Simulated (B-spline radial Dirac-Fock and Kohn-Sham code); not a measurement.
**Es: L2-M45M45 lines in intermediate coupling**

System: the Es atom in the configuration 1s2 2s2 2p6 3s2 3p6 3d10 4s2 4p6 4d10 4f14 5s2 5p6 5d10 5f11 6s2 6p6 6d2 (not the ground configuration).

Input of the calculation (task.json; shells as n, l, electrons):

```json
{"items": [{
  "Z": 99,
  "q": 0,
  "cfg": [[1, 0, 2], [2, 0, 2], [2, 1, 6], [3, 0, 2], [3, 1, 6], [3, 2, 10], [4, 0, 2], [4, 1, 6], [4, 2, 10], [4, 3, 14], [5, 0, 2], [5, 1, 6], [5, 2, 10], [5, 3, 11], [6, 0, 2], [6, 1, 6], [6, 2, 2]],
  "A": 252,
  "rrms": 5.8505,
  "do": ["binding", "quiet", "double"]
}]}
```

Run with: `python xray_run.py task.json out`

These are calculated numbers from a radial finite-basis atomic code; the model is Dirac-Fock (average of configuration) total-energy differences with a finite nucleus, the Breit interaction including its frequency dependence, and self-energy and vacuum-polarisation corrections. The two-hole levels come from diagonalising the Coulomb interaction among the jj configurations; intensities are independent-particle Coulomb rates. Kinetic energies are from the vacuum level. Correlation energy is missing from these numbers. Open outer shells are spectators and are not coupled to the holes.

| kinetic energy (eV) | J | leading jj holes (weight) | leading LS term (weight) | intensity (%) |
| --- | --- | --- | --- | --- |
| 16488.0 | 0 | M4M4 (1.00) | ³P0 (0.56) | 1.7 |
| 16521.3 | 2 | M4M4 (1.00) | ³F2 (0.64) | 17.9 |
| 16758.1 | 4 | M4M5 (1.00) | ¹G4 (0.83) | 67.4 |
| 16759.2 | 1 | M4M5 (1.00) | ³P1 (1.00) | 1.0 |
| 16765.5 | 2 | M4M5 (1.00) | ³P2 (0.51) | 1.3 |
| 16779.1 | 3 | M4M5 (1.00) | ³F3 (1.00) | 8.3 |
| 16984.8 | 0 | M5M5 (1.00) | ¹S0 (0.56) | 0.1 |
| 17013.3 | 2 | M5M5 (1.00) | ¹D2 (0.48) | 1.5 |
| 17025.1 | 4 | M5M5 (1.00) | ³F4 (0.83) | 0.7 |

The strongest line, by its leading LS label ¹G4, lies at 16758.1 eV. The mean weight of the leading component is 1.00 in jj and 0.71 in LS coupling, so jj labels describe these levels better.
